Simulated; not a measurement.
Species: Fm IV. Configuration: [Rn] 5f10 7s1 (not the ground configuration). All-electron calculation, Dirac Kohn-Sham, PBE, spin-unpolarised, spherical densities, finite nucleus; open shells fill j = l - 1/2 first; Fermi nuclear charge, rms radius 5.89 fm (estimated from 0.836 A^(1/3) + 0.57 fm). Program: a radial shooting solver on a logarithmic mesh with Libxc functionals.

Spin-orbit splittings of the eigenvalues, e(l+1/2) - e(l-1/2), with zeta = 2 splitting/(2l+1) and mean radii in bohr:

shell  occ.  splitting (eV)  zeta (eV)  <r> j=l-1/2  <r> j=l+1/2
2p        6            5846       3897      0.03950      0.05089
3p        6            1376      917.4       0.1208       0.1412
3d       10           264.4      105.8       0.1211       0.1270
4p        6           373.6      249.1       0.2760       0.3147
4d       10           66.33      26.53       0.3084       0.3195
4f       14           18.43      5.265       0.3022       0.3075
5p        6           96.89      64.60       0.5839       0.6648
5d       10           14.41      5.765       0.7253       0.7526
5f       10           2.185     0.6244        1.019        1.046
6p        6           16.54      11.03        1.350        1.583

Timing: the calculation behind this took 0.26 s of wall time on one thread (processor not recorded).
